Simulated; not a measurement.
Values are calculated unless marked as measured or tabulated.
Species: the tennessine ion Ts21+. Configuration: [Hg] 5f14 6p(1/2: 2, 3/2: 0) (not the ground configuration).

Level of theory: Dirac Kohn-Sham, BLYP, spin-unpolarised, spherical densities, finite nucleus; Fermi nuclear charge, rms radius 6.13 fm (estimated from 0.836 A^(1/3) + 0.57 fm) (a radial shooting solver on a logarithmic mesh with Libxc functionals).

Energy parts (eV):
| part | energy |
|---|---|
| total | -1452660.55 |
| kinetic | 2194729.30 |
| electron-nucleus | -4092946.90 |
| Hartree | 466145.41 |
| exchange-correlation | -20588.36 |

Orbitals (lengths in bohr, moments of r in powers of bohr):
1s1/2: occ. 2; eigenvalue (eV) -216648.2; <1/r> 209.5
2s1/2: occ. 2; eigenvalue (eV) -45374.08; <1/r> 57.22
2p1/2: occ. 2; eigenvalue (eV) -44469.17; <1/r> 58.87
2p3/2: occ. 4; eigenvalue (eV) -30438.14; <1/r> 30.32
3s1/2: occ. 2; eigenvalue (eV) -12601.54; <1/r> 19.72
3p1/2: occ. 2; eigenvalue (eV) -12109.18; <1/r> 20.01
3p3/2: occ. 4; eigenvalue (eV) -8688.644; <1/r> 12.44
3d3/2: occ. 4; eigenvalue (eV) -7868.673; <1/r> 12.33
3d5/2: occ. 6; eigenvalue (eV) -7320.318; <1/r> 11.33
4s1/2: occ. 2; eigenvalue (eV) -3984.979; <1/r> 8.315
4p1/2: occ. 2; eigenvalue (eV) -3732.052; <1/r> 8.311
4p3/2: occ. 4; eigenvalue (eV) -2741.721; <1/r> 5.752
4d3/2: occ. 4; eigenvalue (eV) -2338.444; <1/r> 5.585
4d5/2: occ. 6; eigenvalue (eV) -2186.948; <1/r> 5.224
4f5/2: occ. 6; eigenvalue (eV) -1659.647; <1/r> 5.018
4f7/2: occ. 8; eigenvalue (eV) -1614.369; <1/r> 4.884
5s1/2: occ. 2; eigenvalue (eV) -1386.006; <1/r> 3.858
5p1/2: occ. 2; eigenvalue (eV) -1268.187; <1/r> 3.781
5p3/2: occ. 4; eigenvalue (eV) -972.2052; <1/r> 2.795
5d3/2: occ. 4; eigenvalue (eV) -797.2529; <1/r> 2.607
5d5/2: occ. 6; eigenvalue (eV) -756.2315; <1/r> 2.461
6s1/2: occ. 2; eigenvalue (eV) -592.6201; <1/r> 1.856
5f5/2: occ. 6; eigenvalue (eV) -544.6096; <1/r> 2.164
6p1/2: occ. 2; eigenvalue (eV) -543.7966; <1/r> 1.779
5f7/2: occ. 8; eigenvalue (eV) -534.7178; <1/r> 2.113
6p3/2: occ. 0; eigenvalue (eV) -457.8954; <1/r> 1.413

The highest occupied level is 5f7/2 at -534.72 eV. Summed over all electrons, <r^2> = 16.21 bohr^2, which gives a Langevin (diamagnetic) susceptibility term of -12.8 x 10^-6 cm^3/mol. The density falls to 0.001 e/bohr^3 at r = 1.75 bohr.

The calculation behind this needed 0.24 s of wall time on one thread (processor not recorded).
